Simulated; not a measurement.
Consider the formal exchange of groups at a Zn–Si bond: `Cl[SiH2][ZnH]` + `[SiH3]C1C=N1` → `[SiH3]C1N=[C]1[ZnH]` + `[SiH3]Cl`.

Isolated molecules relaxed with PBE0-D4/def2-TZVP; ΔE leaves out vibrations. CBS: MP2 limit from def2 TZ/QZ plus the TZ coupled-cluster correction, frozen cores. This one scheme is used for every species. DFT in def2-TZVPP. B3LYP here is the variant with VWN-RPA as its local correlation; programs differ in this. Scalar relativity is left out up to krypton.

```tsv
level	ΔE (kcal/mol)	difference from CCSD(T)/CBS
PBE0-D4	-0.2	2.3
ωB97X-V	-2.3	0.2
ωB97M-V	-2.0	0.5
B2PLYP	-2.9	-0.4
PBE	0.6	3.1
r2SCAN	-1.5	1.0
PBE0	0.0	2.5
B3LYP	-1.2	1.3
MP2/def2-TZVPP	-5.6	-3.1
CCSD/def2-TZVPP	-3.6	-1.1
CCSD(T)/def2-TZVPP	-3.9	-1.4
HF/def2-QZVPP	-3.3	-0.8
MP2/def2-QZVPP	-4.8	-2.3
SCS-MP2/def2-QZVPP	-4.6	-2.1
HF/CBS(def2)	-3.4	-0.9
CCSD/CBS(def2)	-2.2	0.3
CCSD(T)/CBS	-2.5	0
```

Largest T1 diagnostic among the species: 0.015.

In def2-TZVPP, CCSD(T) changes the Hartree–Fock value by −0.7 kcal/mol (the triples alone add −0.3 kcal/mol) and MP2 by −2.4 kcal/mol.

Wall times of runs on species here (5 to 10 atoms): PBE0-D4/def2-TZVPP single point (4 runs), 1.1 to 5.5 s each; PBE0-D4/def2-TZVP vibrational analysis (3 runs), 13 to 98 s each. They ran on 2 threads of various AMD EPYC and Arm Neoverse processors (where recorded). Some hosts were shared, so the times are rough. The program was a development build.
